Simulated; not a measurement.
Results of a calculation; reference values are marked as such.
Ra59+, configuration [Ar] 3d10 4s1 (the NIST ground configuration).

Code: a radial shooting solver on a logarithmic mesh with Libxc functionals. Model: scalar-relativistic Kohn-Sham, SCAN, spin-unpolarised, spherical densities, finite nucleus; meta-GGA in the generalised Kohn-Sham scheme; Fermi nuclear charge, rms radius 5.7211 fm.

Energy parts (eV):
part                       energy
total                  -600129.01
kinetic                 703744.71
electron-nucleus      -1391638.92
Hartree                  95954.10
exchange-correlation     -8188.90

Orbitals (lengths in bohr, moments of r in powers of bohr; r(max) is where P^2 peaks):
[
 {"orbital": "1s", "occ.": "2", "eigenvalue (eV)": "-107815.6", "r(max)": "0.008782"},
 {"orbital": "2s", "occ.": "2", "eigenvalue (eV)": "-22696.23", "r(max)": "0.05156"},
 {"orbital": "2p", "occ.": "6", "eigenvalue (eV)": "-19684.68", "r(max)": "0.04356"},
 {"orbital": "3s", "occ.": "2", "eigenvalue (eV)": "-8090.858", "r(max)": "0.1443"},
 {"orbital": "3p", "occ.": "6", "eigenvalue (eV)": "-7230.019", "r(max)": "0.1454"},
 {"orbital": "3d", "occ.": "10", "eigenvalue (eV)": "-6466.724", "r(max)": "0.1182"},
 {"orbital": "4s", "occ.": "1", "eigenvalue (eV)": "-4015.600", "r(max)": "0.3021"}
]

The highest occupied level is 4s at -4015.6 eV. The density falls to 0.001 e/bohr^3 at r = 0.71 bohr. For comparison, the ionisation energy in NIST's Atomic Spectra Database is 4040 eV (semi-empirical). In exact Kohn-Sham theory the highest level is minus the ionisation energy, but local and semilocal functionals leave it too shallow, through self-interaction and a potential that decays too fast; potentials with the right tail come closer. Summed over all electrons, <r^2> = 0.5949 bohr^2, which gives a Langevin (diamagnetic) susceptibility term of -0.471 x 10^-6 cm^3/mol.

Beside tabulated values, note that spin-unpolarised runs miss the spin-polarisation part of the exchange energy of open shells, and scalar-relativistic runs lack spin-orbit coupling.

Empty levels of this run are not shown, since the potential may be unsettled where no density lies.

Time and hardware: the run behind this took 0.09 s of wall time on one thread (processor not recorded).
